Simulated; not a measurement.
`F[SiH2][NH][GeH3]` + `C[SiH2]N` → `C[SiH2]N[SiH2]F` + `[NH2][GeH3]`  (ligand exchange at the Si–N bond)

Gas-phase electronic energies from the program, PBE0-D4/def2-TZVP geometries. CCSD(T)/CBS is the MP2 limit (def2-TZVPP, def2-QZVPP) plus CCSD(T) − MP2 in def2-TZVPP, frozen cores. Functionals use def2-TZVPP. B3LYP here is the variant with VWN-RPA as its local correlation; programs differ in this. For Ge outer-core shells are correlated without core-valence functions, which leaves a few kJ/mol of doubt a bond. Scalar relativity is left out up to krypton. One conformer a species, not always the lowest.

`F[SiH2][NH][GeH3]`:

```xyz
10

F     1.737   -0.779   -1.714
Si    1.526    0.046   -0.355
N    -0.050    0.649   -0.169
Ge   -1.523   -0.247    0.493
H     1.801   -0.908    0.743
H     2.484    1.173   -0.415
H    -0.260    1.530   -0.614
H    -0.983   -1.529    1.137
H    -2.508   -0.579   -0.641
H    -2.223    0.644    1.533
```

`C[SiH2]N`:

Cartesian coordinates in Å:
```
C -0.919 0.492 -0.933
Si 0.281 -0.631 -0.039
N 1.006 0.005 1.386
H -1.321 -0.006 -1.821
H -0.431 1.414 -1.257
H -1.761 0.762 -0.290
H 1.390 -0.972 -0.973
H -0.442 -1.870 0.360
H 1.722 0.710 1.329
H 0.475 0.096 2.237
```

`C[SiH2]N[SiH2]F`:

```xyz
13

C     1.818    1.039   -0.436
Si    0.290    0.846    0.613
N    -0.360   -0.765    0.570
Si   -1.750   -1.318   -0.247
F    -1.456   -1.693   -1.778
H     2.192    2.066   -0.386
H     1.604    0.802   -1.481
H     2.617    0.376   -0.094
H     0.618    1.206    2.020
H    -0.798    1.729    0.118
H     0.216   -1.486    0.983
H    -2.232   -2.564    0.391
H    -2.760   -0.239   -0.273
```

`[NH2][GeH3]`:

Cartesian coordinates in Å:
```
N 0.776 0.840 -0.206
Ge -0.397 -0.493 0.289
H 1.440 0.554 -0.912
H 0.318 1.682 -0.530
H -1.293 0.091 1.392
H -1.295 -1.017 -0.857
H 0.451 -1.656 0.825
```

Task: Is it downhill or uphill in electronic energy at CCSD(T)/CBS, and by how much? (An estimate is asked.)

Result: Computed: Nearly level: ΔE = +0.3 kJ/mol.

Task: What do these levels give: PBE0-D4, B2PLYP, PBE, BLYP, r2SCAN, B3LYP, r2SCANh, BHLYP, CCSD/def2-SVP, HF/def2-TZVPP, MP2/def2-TZVPP, CCSD(T)/def2-TZVPP? (Estimate.)

Result: The calculation gave: PBE0-D4 -0.9, B2PLYP 0.6, PBE -0.8, BLYP 0.0, r2SCAN -0.7, B3LYP 0.6, r2SCANh -0.4, BHLYP 1.4, CCSD/def2-SVP -1.6, HF/def2-TZVPP 1.8, MP2/def2-TZVPP 0.6, CCSD(T)/def2-TZVPP 0.0 kJ/mol.

Largest T1 diagnostic among the species: 0.012.

Leaving LDA and LC-ωPBE aside and taking each functional with its dispersion term where it has one, the values, not all of them listed here, spread over 3.3 kJ/mol, from revPBE-D4 to CAM-B3LYP-D4.

Wall-clock times of runs on species here (7 to 13 atoms): revPBE-D4/def2-TZVPP single point (4 runs), 1.1 to 2.1 s each on 2 to 4 threads; LC-wPBE/def2-TZVPP single point (2 runs), 1.6 to 1.8 s each on 4 threads; CAM-B3LYP-D4/def2-TZVPP single point (4 runs), 1.6 to 3.1 s each on 2 to 4 threads; B3LYP-D4/def2-TZVPP single point (4 runs), 1.9 to 4.1 s each on 2 to 4 threads; PBE0-D4/def2-TZVP relaxation (4 runs), 9 to 24 s each on 2 to 4 threads; PBE0-D4/def2-TZVP vibrational analysis (4 runs), 38 s to 1.8 min each on 2 to 4 threads. The processor was Intel Xeon Platinum 8581C (where recorded). Some hosts were shared, so the times are rough. The program was a development build.
